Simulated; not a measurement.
Species: Ra39+. Configuration: [Kr] 4d10 4f3.

Calculated with a radial shooting solver on a logarithmic mesh with Libxc functionals: scalar-relativistic Kohn-Sham, PBE, spin-unpolarised, spherical densities, point nucleus.

Energy parts (hartree):
part                       energy
total                 -24089.3185
kinetic                28007.1732
electron-nucleus      -57710.2597
Hartree                 5985.3590
exchange-correlation    -371.5910

Orbitals (lengths in bohr, moments of r in powers of bohr; r(max) is where P^2 peaks; r(90%) holds 90 % of the orbital's charge):
| orbital | occ. | eigenvalue (hartree) | r(90%) | <r> | <r^4> | r(max) |
|---|---|---|---|---|---|---|
| 1s | 2 | -3889.072 | 0.0268 | 0.01455 | 2.466e-07 | 0.008771 |
| 2s | 2 | -762.1788 | 0.0954 | 0.06116 | 0.00003451 | 0.05162 |
| 2p | 6 | -651.0324 | 0.0922 | 0.05640 | 0.00003024 | 0.04364 |
| 3s | 2 | -232.2094 | 0.230 | 0.1571 | 0.001197 | 0.1456 |
| 3p | 6 | -200.9135 | 0.239 | 0.1601 | 0.001375 | 0.1472 |
| 3d | 10 | -172.2597 | 0.224 | 0.1452 | 0.001046 | 0.1201 |
| 4s | 2 | -95.40702 | 0.465 | 0.3274 | 0.02038 | 0.3171 |
| 4p | 6 | -84.45426 | 0.494 | 0.3448 | 0.02571 | 0.3336 |
| 4d | 10 | -73.27145 | 0.508 | 0.3477 | 0.02823 | 0.3312 |
| 4f | 3 | -62.15619 | 0.488 | 0.3260 | 0.02338 | 0.2780 |
| 5s | 0 | -50.96459 | 0.817 | 0.5889 | 0.2003 | 0.5954 |
| 5p | 0 | -46.38642 | 0.867 | 0.6227 | 0.2534 | 0.6324 |

The highest occupied level is 4f at -1691.4 eV. For comparison, the ionisation energy in NIST's Atomic Spectra Database is 1750 eV (theoretical). In exact Kohn-Sham theory the highest level is minus the ionisation energy, but local and semilocal functionals leave it too shallow, through self-interaction and a potential that decays too fast; potentials with the right tail come closer.

Beside tabulated values, note that spin-unpolarised runs miss the spin-polarisation part of the exchange energy of open shells, and scalar-relativistic runs lack spin-orbit coupling.

The run behind this took 0.14 s on one thread (processor not recorded).
